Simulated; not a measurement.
Minus the highest occupied eigenvalue as an estimate of the ionisation energy, V to V19+. The LB94 potential has the -1/r tail that LDA and GGA lack but no energy functional. Calculated with a radial shooting solver on a logarithmic mesh with Libxc functionals: Dirac Kohn-Sham, LB94 model potential, spin-unpolarised, spherical densities, finite nucleus; open shells fill j = l - 1/2 first; Fermi nuclear charge, rms radius 3.6002 fm.

| species | configuration | HOMO | -e(HOMO) (eV) | <r> (bohr) | IE, NIST (eV) | kind |
|---|---|---|---|---|---|---|
| V | [Ar] 3d3 4s2 | 4s1/2 | 8.048 | 3.18 | 6.746 | exp. |
| V+ | [Ar] 3d4 | 3d3/2 | 15.314 | 1.45 | 14.63 | exp. |
| V2+ | [Ar] 3d3 | 3d3/2 | 29.309 | 1.28 | 29.311 | exp. |
| V3+ | [Ar] 3d2 | 3d3/2 | 46.043 | 1.16 | 46.709 | exp. |
| V4+ | [Ar] 3d1 | 3d3/2 | 65.102 | 1.07 | 65.282 | exp. |
| V5+ | [Ar] | 3p3/2 | 126.76 | 0.949 | 128.13 | exp. |
| V6+ | [Ne] 3s2 3p5 | 3p3/2 | 150.09 | 0.922 | 150.7 | semi-emp. |
| V7+ | [Ne] 3s2 3p4 | 3p3/2 | 174.44 | 0.896 | 173.6 | semi-emp. |
| V8+ | [Ne] 3s2 3p3 | 3p3/2 | 199.80 | 0.872 | 206.0 | semi-emp. |
| V9+ | [Ne] 3s2 3p2 | 3p1/2 | 227.42 | 0.844 | 230.5 | semi-emp. |
| V10+ | [Ne] 3s2 3p1 | 3p1/2 | 254.86 | 0.822 | 254.8 | semi-emp. |
| V11+ | [Ne] 3s2 | 3s1/2 | 309.90 | 0.806 | 308.5 | semi-emp. |
| V12+ | [Ne] 3s1 | 3s1/2 | 338.94 | 0.788 | 336.27 | semi-emp. |
| V13+ | [Ne] | 2p3/2 | 884.39 | 0.269 | 896.0 | exp. |
| V14+ | [He] 2s2 2p5 | 2p3/2 | 968.30 | 0.263 | 977 | semi-emp. |
| V15+ | [He] 2s2 2p4 | 2p3/2 | 1054.9 | 0.258 | 1063 | semi-emp. |
| V16+ | [He] 2s2 2p3 | 2p3/2 | 1144.1 | 0.252 | 1165 | semi-emp. |
| V17+ | [He] 2s2 2p2 | 2p1/2 | 1244.8 | 0.244 | 1259 | semi-emp. |
| V18+ | [He] 2s2 2p1 | 2p1/2 | 1339.3 | 0.239 | 1354.2 | semi-emp. |
| V19+ | [He] 2s2 | 2s1/2 | 1478.5 | 0.277 | 1486.7 | semi-emp. |

Reference values: NIST Atomic Spectra Database (exp. = measured, semi-emp. = semi-empirical, theory = theoretical value adopted there). Spin polarisation and multiplet splitting are left out.

Beside tabulated values, note that spin-unpolarised runs miss the spin-polarisation part of the exchange energy of open shells.

Cost: 20 timed runs behind this took 0.03 to 3.8 s of wall time each (median 0.06 s), on one thread (processor not recorded).
